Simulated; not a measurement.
Values are calculated unless marked as measured or tabulated.
Problem. Species: Fm87+. Configuration: [Ne] 3s2 3p1. Code: a radial shooting solver on a logarithmic mesh with Libxc functionals. Model: Dirac Kohn-Sham, PBEsol, spin-unpolarised, spherical densities, finite nucleus; open shells fill j = l - 1/2 first; Fermi nuclear charge, rms radius 5.89 fm (estimated from 0.836 A^(1/3) + 0.57 fm). Some entries of the table are withheld. Estimate them.

orbital  occ.  eigenvalue (hartree)  r(max) (bohr)
1s1/2       2                   (1)       0.006922
2s1/2       2                   (2)            (3)
2p1/2       2             -1300.285        0.02931
2p3/2       4             -1080.188        0.03918
3s1/2       2             -536.8696         0.1157
3p1/2       1                   (4)         0.1058
3p3/2       0                   (5)         0.1229

Solution. 
(1) 1s1/2 eigenvalue (hartree): -5557.340
(2) 2s1/2 eigenvalue (hartree): -1327.071
(3) 2s1/2 r(max) (bohr): 0.04231
(4) 3p1/2 eigenvalue (hartree): -527.1998
(5) 3p3/2 eigenvalue (hartree): -466.3043

Timing: the calculation behind this took 0.07 s (wall time) on one thread of Arm Neoverse N1. The host was shared with other jobs, which can slow a run.
